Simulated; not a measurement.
The numbers below are computed, except where a source is named.
Task: The mean radii <r> (bohr) of the occupied orbitals of an atom or ion are listed with their occupations. Code: a radial shooting solver on a logarithmic mesh with Libxc functionals. Model: Dirac Kohn-Sham, PBE, spin-unpolarised, spherical densities, finite nucleus; Fermi nuclear charge, rms radius of each element as measured or else 0.836 A^(1/3) + 0.57 fm.

| orbital | occ. | <r> |
|---|---|---|
| 1s1/2 | 2 | 0.01143 |
| 2s1/2 | 2 | 0.04704 |
| 2p1/2 | 2 | 0.03733 |
| 2p3/2 | 4 | 0.04918 |
| 3s1/2 | 2 | 0.1234 |
| 3p1/2 | 2 | 0.1149 |
| 3p3/2 | 4 | 0.1360 |
| 3d3/2 | 4 | 0.1165 |
| 3d5/2 | 6 | 0.1225 |
| 4s1/2 | 2 | 0.2654 |
| 4p1/2 | 2 | 0.2617 |
| 4p3/2 | 4 | 0.3014 |
| 4d3/2 | 4 | 0.2942 |
| 4d5/2 | 6 | 0.3053 |
| 4f5/2 | 6 | 0.2863 |
| 4f7/2 | 8 | 0.2915 |
| 5s1/2 | 2 | 0.5314 |
| 5p1/2 | 2 | 0.5437 |
| 5p3/2 | 4 | 0.6196 |
| 5d3/2 | 4 | 0.6595 |
| 5d5/2 | 6 | 0.6816 |
| 6s1/2 | 2 | 1.015 |
| 5f5/2 | 6 | 0.7783 |
| 7p1/2 | 1 | 1.802 |

Name the element and its charge. Open shells, if any, fill j = l - 1/2 first.

Result: Z = 103, lawrencium, charge +16: Lr16+ in [Hg] 5f6 7p1. The 1s radius gives Z: for a bare nucleus <r> = (2 gamma + 1)/(2Z) with gamma = sqrt(1 - (Z/c)^2), 0.01126 bohr for Z = 103, and screening makes it slightly larger (0.01143 here). The occupations add up to 87, and the charge is Z minus that.

The calculation behind this took 0.17 s on one thread (processor not recorded).
